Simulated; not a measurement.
cis-NiCl2(SeMe2)2 (C4H12Cl2NiSe2), 21 atoms. Hardware: 2 threads of AMD EPYC 7R13 on a shared host and a share (18 GiB) of an NVIDIA H100 80GB HBM3.

Correlated methods freeze 37 core orbitals; core or outer-core shells of Ni, Se are correlated, in sets that lack core-valence functions. Single mean-field runs in def2-TZVP are fitted with def2-universal-jkfit.

(1) How many basis functions does each of these runs have, and roughly what does it cost? LC-ωPBE (ω = 0.20 bohr⁻¹)/def2-SVP, charge 1 doublet at the geometry of the charge 0 singlet, energy, from earlier orbitals; PBE-D4/def2-SVP, charge 0 singlet, energy, from earlier orbitals; PBE0-D4/def2-TZVP, charge 1 doublet at the geometry of the charge 0 singlet, energy; LC-ωPBE (ω = 0.10 bohr⁻¹)/def2-SVP, charge 0 triplet, energy, from earlier orbitals; PBE-D4/def2-SVP, charge 0 triplet, energy with a search over starts; LC-ωPBE (ω = 0.10 bohr⁻¹)/def2-SVP, charge -1 doublet at the geometry of the charge 0 singlet, energy, from earlier orbitals; B2PLYP/def2-TZVP, charge 1 doublet at the geometry of the charge 0 singlet, energy, from earlier orbitals; PBE-D4/def2-TZVP, charge -1 doublet, energy, from earlier orbitals; BHLYP-D4/def2-TZVP, charge 0 triplet, energy, from earlier orbitals; PBE-D4/def2-SVP, charge 1 doublet, relaxation, 16 steps; LC-ωPBE (ω = 0.30 bohr⁻¹)/def2-SVP, charge -1 doublet at the geometry of the charge 0 singlet, energy, from earlier orbitals; LC-ωPBE (ω = 0.20 bohr⁻¹)/def2-SVP, charge 0 singlet, energy, from earlier orbitals.

## Answers

(1) Other jobs shared the machine, so times can vary by a factor of up to 3.

```json
{"run": "PBE-D4/def2-SVP, charge 0 singlet, energy, from earlier orbitals", "functions": "247", "fitting or Cholesky vectors": "2802", "wall time": "2.1 s", "peak host memory (GiB)": "0.92"}
{"run": "LC-ωPBE (ω = 0.20 bohr⁻¹)/def2-SVP, charge 0 singlet, energy, from earlier orbitals", "functions": "247", "fitting or Cholesky vectors": "2802", "wall time": "2.7 s", "peak host memory (GiB)": "0.92"}
{"run": "PBE-D4/def2-TZVP, charge -1 doublet, energy, from earlier orbitals", "functions": "411", "fitting or Cholesky vectors": "1568", "wall time": "3.2 s", "peak host memory (GiB)": "0.92"}
{"run": "LC-ωPBE (ω = 0.10 bohr⁻¹)/def2-SVP, charge -1 doublet at the geometry of the charge 0 singlet, energy, from earlier orbitals", "functions": "247", "fitting or Cholesky vectors": "2802", "wall time": "3.6 s", "peak host memory (GiB)": "1"}
{"run": "LC-ωPBE (ω = 0.30 bohr⁻¹)/def2-SVP, charge -1 doublet at the geometry of the charge 0 singlet, energy, from earlier orbitals", "functions": "247", "fitting or Cholesky vectors": "2802", "wall time": "4 s", "peak host memory (GiB)": "0.98"}
{"run": "BHLYP-D4/def2-TZVP, charge 0 triplet, energy, from earlier orbitals", "functions": "411", "fitting or Cholesky vectors": "1568", "wall time": "4.4 s", "peak host memory (GiB)": "0.95"}
{"run": "PBE-D4/def2-SVP, charge 0 triplet, energy with a search over starts", "functions": "247", "fitting or Cholesky vectors": "2802", "wall time": "4.8 s", "peak host memory (GiB)": "0.99"}
{"run": "B2PLYP/def2-TZVP, charge 1 doublet at the geometry of the charge 0 singlet, energy, from earlier orbitals", "functions": "411", "fitting or Cholesky vectors": "1568", "wall time": "5.5 s", "peak host memory (GiB)": "1.8"}
{"run": "LC-ωPBE (ω = 0.10 bohr⁻¹)/def2-SVP, charge 0 triplet, energy, from earlier orbitals", "functions": "247", "fitting or Cholesky vectors": "2802", "wall time": "5.5 s", "peak host memory (GiB)": "1"}
{"run": "LC-ωPBE (ω = 0.20 bohr⁻¹)/def2-SVP, charge 1 doublet at the geometry of the charge 0 singlet, energy, from earlier orbitals", "functions": "247", "fitting or Cholesky vectors": "2802", "wall time": "6 s", "peak host memory (GiB)": "1.1"}
{"run": "PBE0-D4/def2-TZVP, charge 1 doublet at the geometry of the charge 0 singlet, energy", "functions": "411", "fitting or Cholesky vectors": "1568", "wall time": "9 s", "peak host memory (GiB)": "0.99"}
{"run": "PBE-D4/def2-SVP, charge 1 doublet, relaxation, 16 steps", "functions": "247", "fitting or Cholesky vectors": "2802", "wall time": "46 s", "peak host memory (GiB)": "0.95"}
```
